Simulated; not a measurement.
## Molecular dynamics of C$_{4}$H$_{9}$BS

Input:

```yaml
crystal:
  periodic: [false, false, false]
  atoms:
    - { symbol: C, position_ang: [-1.929963, 1.092182, 1.728737] }
    - { symbol: C, position_ang: [-1.577898, 0.578871, 0.544312] }
    - { symbol: B, position_ang: [-0.67786, 1.450775, -0.4783] }
    - { symbol: S, position_ang: [0.623836, 0.934542, -1.528484] }
    - { symbol: C, position_ang: [0.860825, -0.923939, -1.269531] }
    - { symbol: C, position_ang: [1.944545, -1.229252, -0.240218] }
    - { symbol: H, position_ang: [-2.481177, 0.575626, 2.51672] }
    - { symbol: H, position_ang: [-1.671212, 2.078017, 2.095926] }
    - { symbol: H, position_ang: [-1.880068, -0.430045, 0.28242] }
    - { symbol: H, position_ang: [-0.919874, 2.610222, -0.53309] }
    - { symbol: H, position_ang: [1.160589, -1.332589, -2.241123] }
    - { symbol: H, position_ang: [-0.117536, -1.399981, -1.001037] }
    - { symbol: H, position_ang: [2.168638, -2.330426, -0.376183] }
    - { symbol: H, position_ang: [2.864149, -0.664844, -0.422056] }
    - { symbol: H, position_ang: [1.595706, -1.013423, 0.801063] }
magnetization:
  spin_polarized: true
basis:
  gaussian: { orbitals: STO-3G }
hamiltonian:
  xc: pbe
  dispersion: d4
md:
  timestep: 0.25
  n_steps: 150
  ensemble: nvt_langevin
  temperature: 1500.0
  initial_velocities: maxwell_boltzmann
  seed: 205554
  friction: 0.001
  masses: [{ species: H, mass: 10.0 }]
```

Command:

```bash
$ dft run input.yaml --threads 1 --pin off --max-ram 2048MiB --backend cpu --events-out ev --progress --plain --runs-dir out
```

It goes on from the last frame of an earlier run, with new velocities.

Output, in part (one step line in 6, the closing report, with atoms numbered from 0):

```
md step     0: t =     0.00 fs  T =  1400.0 K  F+E_penalty+E_count = -15615.28045528 eV  E_kin = 2.714460 eV  (26 SCF iters)
md step     6: t =     1.50 fs  T =  1329.0 K  F+E_penalty+E_count = -15615.11292429 eV  E_kin = 2.576723 eV  (25 SCF iters)
md step    12: t =     3.00 fs  T =  1075.9 K  F+E_penalty+E_count = -15614.58197950 eV  E_kin = 2.085976 eV  (25 SCF iters)
md step    18: t =     4.50 fs  T =   902.3 K  F+E_penalty+E_count = -15614.12058314 eV  E_kin = 1.749419 eV  (26 SCF iters)
md step    24: t =     6.00 fs  T =   894.5 K  F+E_penalty+E_count = -15614.07571576 eV  E_kin = 1.734338 eV  (26 SCF iters)
md step    30: t =     7.50 fs  T =   987.7 K  F+E_penalty+E_count = -15614.28144890 eV  E_kin = 1.915133 eV  (25 SCF iters)
md step    36: t =     9.00 fs  T =  1043.6 K  F+E_penalty+E_count = -15614.40376217 eV  E_kin = 2.023349 eV  (24 SCF iters)
md step    42: t =    10.50 fs  T =  1036.5 K  F+E_penalty+E_count = -15614.33358563 eV  E_kin = 2.009632 eV  (26 SCF iters)
md step    48: t =    12.00 fs  T =   928.1 K  F+E_penalty+E_count = -15614.14773773 eV  E_kin = 1.799485 eV  (24 SCF iters)
md step    54: t =    13.50 fs  T =   856.1 K  F+E_penalty+E_count = -15613.94912268 eV  E_kin = 1.659947 eV  (25 SCF iters)
md step    60: t =    15.00 fs  T =   770.1 K  F+E_penalty+E_count = -15613.76628198 eV  E_kin = 1.493083 eV  (25 SCF iters)
md step    66: t =    16.50 fs  T =   698.7 K  F+E_penalty+E_count = -15613.63756218 eV  E_kin = 1.354749 eV  (26 SCF iters)
md step    72: t =    18.00 fs  T =   689.6 K  F+E_penalty+E_count = -15613.61288835 eV  E_kin = 1.337039 eV  (26 SCF iters)
md step    78: t =    19.50 fs  T =   758.0 K  F+E_penalty+E_count = -15613.72091645 eV  E_kin = 1.469661 eV  (26 SCF iters)
md step    84: t =    21.00 fs  T =   860.4 K  F+E_penalty+E_count = -15613.95895468 eV  E_kin = 1.668156 eV  (25 SCF iters)
md step    90: t =    22.50 fs  T =  1024.5 K  F+E_penalty+E_count = -15614.25100173 eV  E_kin = 1.986444 eV  (29 SCF iters)
md step    96: t =    24.00 fs  T =  1085.2 K  F+E_penalty+E_count = -15614.44875486 eV  E_kin = 2.104040 eV  (24 SCF iters)
md step   102: t =    25.50 fs  T =  1085.7 K  F+E_penalty+E_count = -15614.44983449 eV  E_kin = 2.104968 eV  (25 SCF iters)
md step   108: t =    27.00 fs  T =  1018.7 K  F+E_penalty+E_count = -15614.30045840 eV  E_kin = 1.975134 eV  (24 SCF iters)
md step   114: t =    28.50 fs  T =   951.9 K  F+E_penalty+E_count = -15614.17218502 eV  E_kin = 1.845682 eV  (29 SCF iters)
md step   120: t =    30.00 fs  T =   976.4 K  F+E_penalty+E_count = -15614.20225230 eV  E_kin = 1.893045 eV  (25 SCF iters)
md step   126: t =    31.50 fs  T =  1082.5 K  F+E_penalty+E_count = -15614.37337736 eV  E_kin = 2.098778 eV  (25 SCF iters)
md step   132: t =    33.00 fs  T =  1203.5 K  F+E_penalty+E_count = -15614.54212792 eV  E_kin = 2.333459 eV  (24 SCF iters)
md step   138: t =    34.50 fs  T =  1253.2 K  F+E_penalty+E_count = -15614.57204383 eV  E_kin = 2.429750 eV  (28 SCF iters)
md step   144: t =    36.00 fs  T =  1206.3 K  F+E_penalty+E_count = -15614.45415639 eV  E_kin = 2.338900 eV  (23 SCF iters)
md step   150: t =    37.50 fs  T =  1124.6 K  F+E_penalty+E_count = -15614.30481029 eV  E_kin = 2.180506 eV  (28 SCF iters)
Total energy: -15614.30483867 eV, -573.8151190651 hartree
Atom 0 at    -1.767812     1.073341     1.770586 Å, force    -4.641416    -6.688978    -2.398134 eV/Å
Atom 1 at    -1.486845     0.741250     0.491852 Å, force     1.093691    -0.035362    -0.111110 eV/Å
Atom 2 at    -0.559073     1.539356    -0.438506 Å, force     0.608494     0.303781    -1.757657 eV/Å
Atom 3 at     0.662944     0.919937    -1.583460 Å, force    -0.462842    -0.136350     1.041169 eV/Å
Atom 4 at     0.784509    -0.904312    -1.178390 Å, force    -0.680630     1.156205     1.349389 eV/Å
Atom 5 at     1.796828    -1.238194    -0.032899 Å, force     0.691763    -3.338055    -0.846848 eV/Å
Atom 6 at    -2.545764     0.405791     2.328517 Å, force     1.824923     1.645760    -0.262384 eV/Å
Atom 7 at    -1.254105     1.847253     2.090610 Å, force     2.514708     5.369058     3.284586 eV/Å
Atom 8 at    -1.794078    -0.224531     0.094507 Å, force    -0.884995    -0.647478    -0.141049 eV/Å
Atom 9 at    -0.765907     2.677510    -0.703219 Å, force     0.100013    -0.009624     0.568116 eV/Å
Atom 10 at     1.053426    -1.346732    -2.124441 Å, force     0.454777    -0.914526    -0.820216 eV/Å
Atom 11 at    -0.226778    -1.236773    -0.893154 Å, force    -0.188550    -0.229496    -0.059540 eV/Å
Atom 12 at     1.619178    -2.364848     0.424829 Å, force     0.718283     2.941397    -1.720020 eV/Å
Atom 13 at     2.834164    -1.109552    -0.499403 Å, force    -0.943227    -0.507668     1.053013 eV/Å
Atom 14 at     1.702010    -0.597438     0.826919 Å, force    -0.204992     1.091335     0.820686 eV/Å
Dipole moment:     0.150511    -0.345487    -0.002018 e Å
```

All steps were run. The mean temperature of the second half is 30 % below the set value. A run of 0.037 ps of so small a system gives no equilibrium averages. Limits of this set-up: minimal basis.

The same pairs are bonded in the first frame and the last. Pairs count as bonded within 1.25 times the sum of covalent radii (0.12 Å more for H–H).

Last frame:

```xyz
15
Properties=species:S:1:pos:R:3
C -1.768 1.073 1.771
C -1.487 0.741 0.492
B -0.559 1.539 -0.439
S 0.663 0.920 -1.583
C 0.784 -0.904 -1.178
C 1.797 -1.238 -0.033
H -2.546 0.406 2.329
H -1.254 1.847 2.091
H -1.794 -0.225 0.095
H -0.766 2.678 -0.703
H 1.053 -1.347 -2.124
H -0.227 -1.237 -0.893
H 1.619 -2.365 0.425
H 2.834 -1.110 -0.499
H 1.702 -0.597 0.827
```

Run time: 9.2 min on 1 thread of Intel(R) Xeon(R) Platinum 8375C CPU @ 2.90GHz (Ice Lake), on a shared host, peak memory 0.15 GiB.
